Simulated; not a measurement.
Ligand exchange: C2H7FSi2 + Y(CH3)2(OH) → C2H8OSi2 + Y(CH3)2F

Species: C2H7FSi2 `C=C[SiH2][SiH2]F`, singlet; Y(CH3)2(OH), singlet; C2H8OSi2 `C=C[SiH2][SiH2]O`, singlet; Y(CH3)2F, singlet. The partners trade F for OH: Si–F and Y–OH bonds give way to Si–OH and Y–F.

Shapes, held fixed at every level: PBE0-D4/def2-TZVP. Flexible molecules stand in one conformer, not always the lowest. Programs: an electronic-structure code. Electronic energies: no zero-point or thermal term.

```
              level                    kind  ΔE (kJ/mol)  less CCSD(T)/def2-TZVPP core time (sum over the molecules)
   SPW92/def2-TZVPP                     LDA        -18.1                    -10.6                               25 s
  PBE-D4/def2-TZVPP                     GGA        -20.8                    -13.3                               48 s
B3LYP-D4/def2-TZVPP           global hybrid        -15.2                     -7.7                               88 s
BHLYP-D4/def2-TZVPP           global hybrid        -11.8                     -4.3                               58 s
 wB97M-V/def2-TZVPP  range-separated hybrid        -12.9                     -5.4                            3.6 min
   CCSD(T)/def2-SVP   coupled cluster or CI        -12.1                     -4.6                            1.7 min
      CCSD/def2-SVP   coupled cluster or CI        -11.7                     -4.2                                  –
 CCSD(T)/def2-TZVPP   coupled cluster or CI         -7.5                      0.0                             46 min
```

The highest level, CCSD(T)/def2-TZVPP, gives ΔE = -7.5 kJ/mol; the levels span -20.8 to -7.5. The column of differences is taken from that level and isn't an error. No measured value is set beside it here. For atoms past krypton def2 sets carry core potentials with scalar relativity. Correlated rows may include outer-core shells of Y, which these sets cover unevenly. Core time is wall time times threads, on shared x86 and Arm servers, and rough.

Time and hardware: 30 timed runs behind this (inputs of 10 to 13 atoms) took 1.3 s to 4 min of wall time each (median 4.6 s), on 4 threads of various Arm Neoverse and Intel Xeon processors (where recorded). Among them: PBE-D4/def2-TZVPP single point (4 runs, 10 to 13 atoms), 2.5 to 3.1 s each; B3LYP-D4/def2-TZVPP single point (4 runs, 10 to 13 atoms), 4.2 to 6.5 s each; wB97M-V/def2-TZVPP single point (4 runs, 10 to 13 atoms), 10 to 16 s each; PBE0-D4/def2-TZVP vibrational analysis (2 runs, 12 to 13 atoms), 3.3 to 3.4 min each. This isn't a like-for-like benchmark. Some hosts were shared, so the times are rough. The program was a development build.
